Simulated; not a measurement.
A set of 12 reactions (group exchange), with CCSD(T)/CBS values in kJ/mol:

```
                                                                               reaction      ΔE
                  `Cl[CH2][GeH2][SeH]` + `CC(=N)F` → `[F][GeH2][CH2]Cl` + `CC(=N)[SeH]`    -6.1
                                    `ClBC1CO1` + `CB[SiH3]` → `CB([SiH3])BCl` + `C1CO1`    14.7
                          `C=C(F)[SiH3]` + `[CH3][GeH3]` → `C=[C](F)[GeH2][CH3]` + SiH₄     5.5
                            `COB(O)O` + `C[SiH2]OC(C)=O` → `C[SiH2]OB(O)O` + `COC(C)=O`   -22.2
             `Cl[SiH2][NH][GeH2][Cl]` + `C/N=C/S` → `S/C=[N]/[GeH2][Cl]` + `CN[SiH2]Cl`    26.5
                              `ClB(Cl)[SeH]` + `O/C=C\Cl` → `O/C=C(/Cl)[SeH]` + `ClBCl`   128.0
                          `C[CH2][In]([NH2])[Cl]` + CH₄ → `[CH3][In]([NH2])[Cl]` + `CC`    -1.7
                   `C[N](C)[AlH][F]` + `O=CO[SiH3]` → `CC(=O)O[SiH3]` + `C[NH][AlH][F]`   -59.5
                          `C[SiH2][SiH2]F` + `NC(F)OCF` → `NC(F)O[SiH2]F` + `C[SiH2]CF`  -139.2
   `[NH2][Al]([SiH3])[CH2][SiH3]` + `C1=NC1` → `[SiH3]C1C=N1` + `[NH2][AlH][CH2][SiH3]`    18.5
                                          `B/C=C/CF` + `CC(C)F` → `BC(C)(C)F` + `C=CCF`    40.7
`C[O][Sn]([OH])([F])[Cl]` + `[AlH2][SH]` → `[CH3][AlH][SH]` + `[OH][Sn]([OH])([F])[Cl]`  -104.3
```

Program: an electronic-structure code. Geometries: PBE0-D4/def2-TZVP. ΔE: electronic, gas phase. CCSD(T)/CBS adds triple-zeta CCSD(T) − MP2 to the extrapolated MP2 energy (def2 sets, frozen cores). This one scheme is used for every species. Double bonds are as drawn, so ΔE can hold a change between cis and trans. Functionals use def2-TZVPP. def2 core potentials past Kr. For Ge, In, Se, Sn outer-core shells are correlated without core-valence functions, which leaves a few kJ/mol of doubt a bond. Scalar relativity is left out up to krypton. Each species was taken in one conformer, which may not be the lowest.

(1) Give the mean, mean absolute and largest difference (level minus CCSD(T)/CBS, kJ/mol) for: r2SCAN-D4, PBE0-D4, ωB97X-V, ωB97M-V, B2PLYP, PBE, HF/def2-TZVPP, MP2/def2-TZVPP, SCS-MP2/def2-TZVPP, CCSD/def2-TZVPP, CCSD(T)/def2-TZVPP, HF/def2-QZVPP, HF/CBS(def2), MP2/CBS(def2). (Estimate.)

The largest T1 diagnostic in the set is 0.016, for `O=CO[SiH3]` (customary mark 0.02).

CCSD(T)/CBS is a level of theory with its own doubt, and the functionals carry their triple-zeta basis error, so these figures describe this set and don't rank the functionals.

Answers

(1) Computed: 
```json
{"level": "r2SCAN-D4", "mean": "1.4", "mean absolute": "3.5", "largest": "8.9"}
{"level": "PBE0-D4", "mean": "3.5", "mean absolute": "5.5", "largest": "19.3"}
{"level": "ωB97X-V", "mean": "1.4", "mean absolute": "3.0", "largest": "9.4"}
{"level": "ωB97M-V", "mean": "0.0", "mean absolute": "2.5", "largest": "9.6"}
{"level": "B2PLYP", "mean": "-0.1", "mean absolute": "2.2", "largest": "5.8"}
{"level": "PBE", "mean": "3.8", "mean absolute": "6.5", "largest": "26.2"}
{"level": "HF/def2-TZVPP", "mean": "1.1", "mean absolute": "6.3", "largest": "15.1"}
{"level": "MP2/def2-TZVPP", "mean": "-1.7", "mean absolute": "3.6", "largest": "-6.6"}
{"level": "SCS-MP2/def2-TZVPP", "mean": "-1.5", "mean absolute": "3.9", "largest": "-7.2"}
{"level": "CCSD/def2-TZVPP", "mean": "0.3", "mean absolute": "1.9", "largest": "-3.8"}
{"level": "CCSD(T)/def2-TZVPP", "mean": "0.4", "mean absolute": "1.9", "largest": "4.3"}
{"level": "HF/def2-QZVPP", "mean": "0.6", "mean absolute": "6.6", "largest": "15.5"}
{"level": "HF/CBS(def2)", "mean": "0.6", "mean absolute": "6.7", "largest": "15.5"}
{"level": "MP2/CBS(def2)", "mean": "-2.1", "mean absolute": "3.8", "largest": "-10.6"}
```

Wall times of runs on species here (4 to 15 atoms): PBE0-D4/def2-TZVPP single point (48 runs), 0.25 to 23 s each on 2 to 4 threads, plus one NVIDIA H100 GPU for 6 of the runs; wB97X-V/def2-TZVPP single point (48 runs), 0.75 to 23 s each on 2 to 4 threads, plus one NVIDIA H100 GPU for 6 of the runs; wB97M-V/def2-TZVPP single point (48 runs), 0.9 to 26 s each on 2 to 4 threads, plus one NVIDIA H100 GPU for 6 of the runs; CCSD(T)/def2-QZVPP single point (7 runs), 4.8 s to 4.8 min each on 2 threads, plus one NVIDIA H100 GPU for 3 of the runs; PBE0-D4/def2-TZVP relaxation (48 runs), 0.85 s to 3.7 min each on 2 to 4 threads, plus one NVIDIA H100 GPU for 6 of the runs; PBE0-D4/def2-TZVP vibrational analysis (36 runs), 1.7 s to 3.1 min each on 2 to 4 threads. They ran on various AMD EPYC, Arm Neoverse and Intel Xeon processors (where recorded). Some hosts and some GPUs were shared, and the program was a development build.
